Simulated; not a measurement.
```yaml
crystal:
  periodic: [false, false, false]
  atoms:
    - {symbol: Cs, position_ang: [-2.626841, 0.283155, -0.293710]}
    - {symbol: Cs, position_ang: [1.103537, -2.585882, -0.477579]}
    - {symbol: Cs, position_ang: [1.586959, 2.097998, -0.383811]}
    - {symbol: H, position_ang: [-1.576339, -2.136941, 0.524937]}
    - {symbol: H, position_ang: [2.652778, -0.315346, 0.434752]}
    - {symbol: H, position_ang: [-1.140093, 2.657015, 0.195411]}
basis:
  gaussian: {orbitals: def2-TZVP, initial_orbitals: start.molden}
magnetization: {spin_polarized: true, initial_magnetization: 2}
hamiltonian: {xc: pbe}
correlation: {method: rpa}
scf: {omitted_lower_state_checks: [starts]}
```

The file start.molden holds the orbitals of an earlier run on this structure, at another level or in another basis.

```sh
$ dft run in.yaml --threads 4 --pin off --events-out ev --progress --plain --max-ram 3916MiB
```

Shortened log:

```
Functional definition: PBE
972 factors; integrals over basis functions are off by at most 2.5e-4 eV
mean field evaluation 1: about -1690.6884 eV, gradient 2.1e0 eV
mean field evaluation 2: about -1690.7399 eV, gradient 8.7e-2 eV
mean field evaluation 4: about -1690.7388 eV, gradient 4.8e-3 eV
mean field evaluation 8: about -1690.7388 eV, gradient 6.2e-7 eV
mean field -1690.73875201 eV, -62.1335031124 hartree, gradient 6.6e-7 eV, S^2 2.007803; 0 other end points of the search recorded, 0 dependent functions left out
reference -1662.53285132 eV, -61.0969553809 hartree; 16, 14 occupied and 89, 91 virtual orbitals, 972 factors
Error: the energy between an occupied orbital and the lowest state that it is excited into in its spin channel is -0.0348 eV and must be positive: a state without a gap has no random-phase energy
```

**Question.** Can the result of this run be used?

**Answer.** No. The run stopped with an error. The reference has no gap: an occupied orbital lies above an empty one, and the correlation energy can't be formed.

Cost: the calculation behind this (6 atoms in its input) lasted 5.5 s of wall time on 4 threads of Intel Xeon at 2.5 GHz. The host was shared, and the program was a development build.
